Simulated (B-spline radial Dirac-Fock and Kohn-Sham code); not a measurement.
# EELS cross sections of the Np N3 edge

System: the Np atom, configuration 1s2 2s2 2p6 3s2 3p6 3d10 4s2 4p6 4d10 4f14 5s2 5p6 5d10 5f4 6s2 6p6 6d1 7s2. Level of theory: the first Born approximation with generalised oscillator strengths from a Dirac-Hartree-Slater potential (longitudinal and transverse terms; continuum final states only, so no white lines or fine structure); an atomic code on a B-spline grid. The edge is taken at 1085.0 eV (tabulated value).

Partial cross sections σ(β, Δ) in barn, integrated over a window Δ above the edge and up to the collection semi-angle β, for parallel illumination:

```
E₀ (kV)  β (mrad)  Δ = 25 eV  Δ = 50 eV  Δ = 100 eV  Δ = 200 eV  Δ = 300 eV
     60         5       9.61       18.4        34.1        58.7        76.9
     80         5          ?          ?           ?           ?           ?
     80        10       34.0       65.7         123         216         287
     80        20       68.7        134         254         455         615
     80        50        120        238         461         859        1190
     80       100        148        295         586        1150        1650
    100         5       14.6       28.0        52.0        90.3         119
    100        10       36.8       71.2         133         236         315
    100        20       68.3        133         253         456         619
    120        50        104        207         403         762        1070
    120       100        120        240         477         941        1360
    200        50       87.5        174         342         658         932
    300        20       62.0        122         235         434         599
    300        50       78.1        155         307         596         852
```

Question: Give the row for 80 kV and 5 mrad.

Answer: 12.3 b for 25 eV, 23.6 b for 50 eV, 43.6 b for 100 eV, 75.4 b for 200 eV, 99.0 b for 300 eV.

Values without a named source are computed, but for edge energies of neutral atoms, which are taken from tables.
